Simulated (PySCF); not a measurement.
Al(Cl)2(Me)(OH2) (CH5AlCl2O), SMILES O.[CH3][Al]([Cl])[Cl] (of its parts, which are bonded in the computed structure), neutral, multiplicity 1.

Geometry optimised at ωB97X-D3(BJ)/def2-SVP. The structure was generated by enumeration; whether it is a known compound was not checked.

These are ωB97X-D3(BJ)/def2-SVP (PySCF) values and carry that method's errors.

Frequencies are harmonic and unscaled.

```
mode  ν (cm⁻¹)  IR (km/mol)    moving atoms (share of kinetic energy)
----  --------  -----------  ----------------------------------------
1           86          0.0                                    H 98 %
2          123          6.8           Cl 44 %, O 26 %, C 15 %, H 13 %
3          136          0.4           O 37 %, Cl 26 %, H 20 %, C 16 %
4          157          1.2  H 27 %, Cl 27 %, C 21 %, Al 13 %, O 11 %
5          173          2.7  Cl 38 %, Al 22 %, H 15 %, O 13 %, C 13 %
6          199         61.1          Al 27 %, Cl 24 %, O 23 %, H 18 %
7          257         49.9                                    H 98 %
8          420         15.3           Cl 58 %, C 17 %, Al 11 %, O 9 %
9          431         35.6                    O 47 %, Al 41 %, H 8 %
10         520         75.3                  Al 44 %, Cl 38 %, H 14 %
11         570        305.5                            H 74 %, O 17 %
12         653          1.9                            H 83 %, C 11 %
13         672         85.7                    H 69 %, C 21 %, Al 9 %
14         717        166.9                   Al 45 %, C 28 %, H 24 %
15         743        180.7                    H 65 %, Al 20 %, C 9 %
16        1241         36.4                            H 77 %, C 22 %
17        1436          2.3                                    H 95 %
18        1439          1.4                                    H 96 %
19        1607         99.2                                    H 93 %
20        3059          3.0                                    H 97 %
21        3156          5.5                             H 91 %, C 9 %
22        3161          7.2                             H 91 %, C 9 %
23        3763         83.1                                    H 96 %
24        3849        194.1                                    H 93 %
```
